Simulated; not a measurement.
All-electron atom: Rn in [Rn]. Calculated with a radial shooting solver on a logarithmic mesh with Libxc functionals: non-relativistic Kohn-Sham, r2SCAN, spin-polarised, spherical densities, point nucleus; meta-GGA in the generalised Kohn-Sham scheme; relativity is left out, which matters for an element this heavy. Some entries of the table are withheld. Estimate them.

orbital  occ.  eigenvalue (eV)  <r> (bohr)
1s          2        -87354.52     0.01759
2s          2        -14926.15     0.07383
2p          6              (1)     0.06233
3s          2        -3652.216      0.1848
3p          6        -3397.596      0.1756
3d         10        -2922.949      0.1528
4s          2        -863.6453      0.3994
4p          6        -748.6267      0.4008
4d         10        -535.8478      0.4016
4f         14        -245.6931      0.3995
5s          2        -164.1811      0.8607
5p          6        -122.8398         (2)
5d         10         -53.0749       1.062
6s          2         -17.4392       2.126
6p          6          -8.1482       2.525

Answer. 
(1) 2p eigenvalue (eV): -14395.87
(2) 5p <r> (bohr): 0.9097

Time and hardware: the run behind this took 0.17 s on one thread (processor not recorded).
